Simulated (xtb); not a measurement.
dimethylsilyl(trimethyl)silane (C₅H₁₆Si₂), SMILES C[SiH](C)[Si](C)(C)C. All values are semi-empirical tight-binding results from xtb (GFN2-xTB unless named), good for trends rather than for accurate numbers. Geometry: GFN2-xTB. Other conformers were not sampled.

Optimised geometry:

Bonds (Å): Si1–C2 1.908, Si1–C3 1.908, Si1–Si4 2.340, Si1–H8 1.480, C2–H9 1.086, C2–H10 1.086, C2–H11 1.086, C3–H12 1.086, C3–H13 1.086, C3–H14 1.087, Si4–C5 1.913, Si4–C6 1.913, Si4–C7 1.916, C5–H15 1.086, C5–H16 1.087, C5–H17 1.086, C6–H18 1.087, C6–H19 1.086, C6–H20 1.086, C7–H21 1.087, C7–H22 1.086, C7–H23 1.086. Angles (°): C2–Si1–C3 107.4, C2–Si1–Si4 111.2, C2–Si1–H8 106.4, C3–Si1–Si4 111.2, C3–Si1–H8 106.4, Si4–Si1–H8 113.8, Si1–C2–H9 111.8, Si1–C2–H10 111.3, Si1–C2–H11 111.1, H9–C2–H10 107.4, H9–C2–H11 107.5, H10–C2–H11 107.5, Si1–C3–H12 111.1, Si1–C3–H13 111.8, Si1–C3–H14 111.3, H12–C3–H13 107.5, H12–C3–H14 107.5, H13–C3–H14 107.4, Si1–Si4–C5 111.4, Si1–Si4–C6 111.5, Si1–Si4–C7 111.9, C5–Si4–C6 107.3, C5–Si4–C7 107.2, C6–Si4–C7 107.2, Si4–C5–H15 111.3, Si4–C5–H16 111.8, Si4–C5–H17 111.1, H15–C5–H16 107.5, H15–C5–H17 107.4, H16–C5–H17 107.5, Si4–C6–H18 111.8, Si4–C6–H19 111.3, Si4–C6–H20 111.1, H18–C6–H19 107.4, H18–C6–H20 107.5, H19–C6–H20 107.4, Si4–C7–H21 111.8, Si4–C7–H22 111.2, Si4–C7–H23 111.2, H21–C7–H22 107.4, H21–C7–H23 107.4, H22–C7–H23 107.5.

Computed properties:
| Property | Result |
|---|---|
| point group as xtb finds it | Cs |
| orbital gap | 4.59 eV |
| dipole moment | 0.41 D |
| zero-point energy | 120.9 kcal/mol |
| G − E(el) at 298.15 K (modified RRHO) | 95.3 kcal/mol |
| static polarisability (D4 model) | 116.8 bohr³ |
| solvation energy, GFN2-xTB/ALPB(water) | -1.2 kcal/mol |
| solvation energy, GFN2-xTB/ALPB(methanol) | -6.3 kcal/mol |

Question: Give the atomic charges and the Wiberg bond orders between heavy atoms. (The exact figures need the calculation; the answer reports its results.)

Answer: charges (e) Si1 0.39, C2 -0.21, C3 -0.21, Si4 0.40, C5 -0.21, C6 -0.21, C7 -0.21, H8 -0.10, H9 0.03, H10 0.02, H11 0.02, H12 0.02, H13 0.03, H14 0.02, H15 0.02, H16 0.03, H17 0.02, H18 0.03, H19 0.02, H20 0.02, H21 0.03, H22 0.02, H23 0.02. Bond orders Si1–C2 0.91, Si1–C3 0.91, Si1–Si4 0.79, Si4–C5 0.90, Si4–C6 0.90, Si4–C7 0.90.
